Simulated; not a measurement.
The numbers below are computed, except where a source is named.
Task: The mean radii <r> (bohr) of the occupied orbitals of an atom or ion are listed with their occupations. Level of theory: Dirac Kohn-Sham, Wu-Cohen GGA, spin-unpolarised, spherical densities, point nucleus (a radial shooting solver on a logarithmic mesh with Libxc functionals).

orbital  occ.      <r>
1s1/2       2  0.01278
2s1/2       2  0.05282
2p1/2       2  0.04253
2p3/2       4  0.05333
3s1/2       2   0.1378
3p1/2       2   0.1292
3p3/2       4   0.1486
3d3/2       4   0.1278
3d5/2       6   0.1334
4s1/2       2   0.2984
4p1/2       2   0.2961
4p3/2       4   0.3337
4d3/2       4   0.3287
4d5/2       6   0.3397
4f5/2       6   0.3251
4f7/2       8   0.3304
5s1/2       2   0.6135
5p1/2       2   0.6351
5p3/2       4   0.7151
5d3/2       4   0.7901
5d5/2       6   0.8179
6s1/2       2    1.346
6p1/2       2    1.496
6p3/2       4    1.736
5f5/2       6    1.202
5f7/2       1    1.238
7s1/2       1    3.301
6f5/2       1    8.309

Name the element and its charge. Open shells, if any, fill j = l - 1/2 first.

Result: Z = 96, curium, charge +1: Cm+ in [Rn] 5f7 7s1 6f1. The 1s radius gives Z: for a bare nucleus <r> = (2 gamma + 1)/(2Z) with gamma = sqrt(1 - (Z/c)^2), 0.01264 bohr for Z = 96, and screening makes it slightly larger (0.01278 here). The occupations add up to 95, and the charge is Z minus that.

The run behind this took 0.26 s of wall time on one thread (processor not recorded).
